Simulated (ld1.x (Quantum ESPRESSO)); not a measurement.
**Ce: TM pseudisation with PBEsol, fully relativistic reference atom.**

Ce (Z = 58), norm-conserving Troullier–Martins (Kleinman–Bylander form), made with ld1.x (Quantum ESPRESSO) 7.5 (PBEsol, fully relativistic). Core [Kr] 4d10, reference 4f1 5s2 5p6 5d1.5 6s1.5 6p0. Waves: 5s (bound): rc 2.15 bohr; 5p (bound): rc 1.90 bohr; 4f (bound): rc 1.65 bohr; 5d (bound): rc 0.80 bohr. Local part: the d channel. Core correction: none.

Open shells are filled in proportion to 2j + 1 (rel_dist='average').

Occupied shells without a wave of their own: 6s. They enter only through the test configuration that unscreens the potential.

All-electron outer shells of the reference configuration (PBEsol, scalar-relativistic, ld1.x):

| shell | level (eV) | outermost node (bohr) | outermost maximum (bohr) |
| --- | --- | --- | --- |
| 4p | -209.95 | 0.33 | 0.62 |
| 4d | -109.54 | 0.31 | 0.66 |
| 5s | -39.78 | 0.75 | 1.37 |
| 5p | -22.45 | 0.81 | 1.55 |
| 4f | -4.58 | – | 0.71 |
| 6s | -3.49 | 1.82 | 3.77 |
| 5d | -2.57 | 0.92 | 2.20 |
| 6p | -1.18 | 2.17 | 5.03 |

Q: Does this generation succeed?

A: No. ld1.x (Quantum ESPRESSO) 7.5 stopped with "run_pseudo: Errors in PS-KS equation": the pseudo-atom solver did not find the valence states with the expected number of nodes, which is the usual sign of a ghost state. The 5d radius of 0.80 bohr lies inside the outermost node of the all-electron wave at 0.92 bohr. Before that it printed "Warning: n=3, l=2 expected 0 nodes, found 1".

The run behind this lasted 1.5 s of wall time on one thread (processor not recorded).
